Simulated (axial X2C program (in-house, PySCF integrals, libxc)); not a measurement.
A run on BeAc without results

A two-component calculation with an in-house all-electron X2C program for linear molecules (integrals from PySCF).

Input and command:
```json
{"zs": [89, 4], "q": 0, "bas": ["dyall-cv3z", "dyall-cv3z"], "r0": 2.88, "levels": ["PBE0", "HF", "BHandHLYP", "PBE50", "BP86"], "nst": 2}
```
```bash
python soeom.py task.json out
```

Keys: zs atomic numbers; q charge; bas basis sets; r0 starting distance in Å; levels methods; nst determinants followed.

Outcome:

The PBE0 distance search ended without bracketing a minimum (an unconverged step or the end of its range); this says nothing on whether the molecule is bound.
